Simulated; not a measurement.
All-electron atom: Eu4+ in [Xe] 4f5.

Method: scalar-relativistic Kohn-Sham, PBE, spin-polarised, spherical densities, finite nucleus; open shells are filled with parallel spins first (spin-orbit coupling, left out, can overturn this in heavy ions); Fermi nuclear charge, rms radius 5.1115 fm; computed with a radial shooting solver on a logarithmic mesh with Libxc functionals.

Energy parts (Ry):
total: -21680.7715
kinetic: 23225.2289
electron-nucleus: -52620.1728
Hartree: 8194.9250
exchange-correlation: -480.7527

Orbitals (lengths in bohr, moments of r in powers of bohr; <r^-3> diverges for s and p1/2; r(max) is where P^2 peaks; r(90%) holds 90 % of the orbital's charge):
orbital  occ.  eigenvalue (Ry)      <r>  <r^-3>   r(max)  r(90%)
1s up       1        -3558.378  0.02232       -  0.01420  0.0403
1s down     1        -3558.378  0.02232       -  0.01420  0.0403
2s up       1        -587.5990  0.09512       -  0.08056   0.147
2s down     1        -587.5965  0.09512       -  0.08056   0.147
2p up       3        -523.9786  0.08390   10780  0.06513   0.137
2p down     3        -523.9770  0.08390   10780  0.06513   0.137
3s up       1        -132.5111   0.2497       -   0.2289   0.366
3s down     1        -132.3669   0.2495       -   0.2288   0.366
3p up       3        -112.7081   0.2482    2243   0.2245   0.371
3p down     3        -112.5647   0.2479    2247   0.2244   0.371
3d up       5        -86.20139   0.2261   303.4   0.1839   0.352
3d down     5        -86.09130   0.2259   304.1   0.1838   0.352
4s up       1        -29.56654   0.5643       -   0.5268   0.810
4s down     1        -29.22491   0.5643       -   0.5267   0.810
4p up       3        -23.02527   0.5966   502.2   0.5495   0.867
4p down     3        -22.68621   0.5967   501.4   0.5493   0.867
4d up       5        -13.90171   0.6471   57.10   0.5711   0.970
4d down     5        -13.56685   0.6480   56.91   0.5708   0.972
4f up       5         -4.00073   0.8158   8.138   0.5759    1.36
4f down     0         -3.69523   0.8360   7.931   0.5777    1.40
5s up       1         -6.61920    1.311       -    1.199    1.87
5s down     1         -6.45354    1.326       -    1.210    1.89
5p up       3         -4.90714    1.487   80.86    1.337    2.14
5p down     3         -4.78397    1.508   76.95    1.353    2.18
5d up       0         -2.75356    1.959   6.108    1.692    2.89
5d down     0         -2.69183    1.995   5.728    1.721    2.94
6s up       0         -2.33348    2.867       -    2.716    4.02
6s down     0         -2.30275    2.897       -    2.748    4.06

The highest occupied level is 4f up at -54.433 eV. The electron density at the nucleus is 6.057e+05 e/bohr^3 (large components only). Spin moment in Bohr magnetons: 5.

The calculation behind this took 0.34 s of wall time on one thread (processor not recorded).
